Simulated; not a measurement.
Reactions of C₃H₉N (`CC(C)N`).

Gas-phase electronic energies from the program, PBE0-D4/def2-TZVP geometries. CCSD(T)/CBS is the MP2 limit (def2-TZVPP, def2-QZVPP) plus CCSD(T) − MP2 in def2-TZVPP, frozen cores. This one scheme is used for every species. DFT in def2-TZVPP. def2 core potentials past Kr. For In, Mo outer-core shells are correlated without core-valence functions, which leaves a few kJ/mol of doubt a bond. One conformer a species, not always the lowest.

```json
{"reaction": "`CC(C)N` + `N[SiH3]` → `CC(N)N[SiH3]` + CH₄", "CCSD/CBS(def2) (kJ/mol)": "12", "ωB97X-V (kJ/mol)": "7", "PBE0-D4 (kJ/mol)": "6", "B2PLYP (kJ/mol)": "9", "CCSD(T)/CBS(def2) (kJ/mol)": "10"}
{"reaction": "`CC(C)N` + `NC[SiH2]O` → `CO[SiH2]CN` + `CCN`", "CCSD/CBS(def2) (kJ/mol)": "72", "ωB97X-V (kJ/mol)": "65", "PBE0-D4 (kJ/mol)": "68", "B2PLYP (kJ/mol)": "65", "CCSD(T)/CBS(def2) (kJ/mol)": "73"}
{"reaction": "`CC(C)N` + `[NH2][InH][OH]` → `C[NH][InH][OH]` + `CCN`", "CCSD/CBS(def2) (kJ/mol)": "57", "ωB97X-V (kJ/mol)": "54", "PBE0-D4 (kJ/mol)": "53", "B2PLYP (kJ/mol)": "53", "CCSD(T)/CBS(def2) (kJ/mol)": "58"}
{"reaction": "`CC(C)N` + `[NH]=[Mo](=[NH])([NH2])[OH]` → `C[O][Mo](=[NH])(=[NH])[NH2]` + `CCN`", "CCSD/CBS(def2) (kJ/mol)": "64", "ωB97X-V (kJ/mol)": "58", "PBE0-D4 (kJ/mol)": "58", "B2PLYP (kJ/mol)": "55", "CCSD(T)/CBS(def2) (kJ/mol)": "63"}
{"reaction": "`CC(C)N` + `FBF` → `CC(C)B(F)F` + NH₃", "CCSD/CBS(def2) (kJ/mol)": "-63", "ωB97X-V (kJ/mol)": "-62", "PBE0-D4 (kJ/mol)": "-65", "B2PLYP (kJ/mol)": "-60", "CCSD(T)/CBS(def2) (kJ/mol)": "-63"}
{"reaction": "`CC(C)N` + `NC(O)O` → `CNC(O)O` + `CCN`", "CCSD/CBS(def2) (kJ/mol)": "49", "ωB97X-V (kJ/mol)": "45", "PBE0-D4 (kJ/mol)": "46", "B2PLYP (kJ/mol)": "46", "CCSD(T)/CBS(def2) (kJ/mol)": "50"}
```

Largest T1 diagnostic: 0.022, for `[NH]=[Mo](=[NH])([NH2])[OH]`.

Wall-clock times of runs on species here (4 to 15 atoms): PBE0-D4/def2-TZVPP single point (16 runs), 0.25 to 4.4 s each on 2 to 4 threads, plus one NVIDIA H100 GPU for one of the runs; CCSD(T)/def2-TZVPP single point (16 runs), 0.55 s to 18 min each on 2 to 4 threads, plus one NVIDIA H100 GPU for 2 of the runs. They ran on various AMD EPYC and Arm Neoverse processors (where recorded). Some hosts and some GPUs were shared, so the times are rough. The program was a development build.
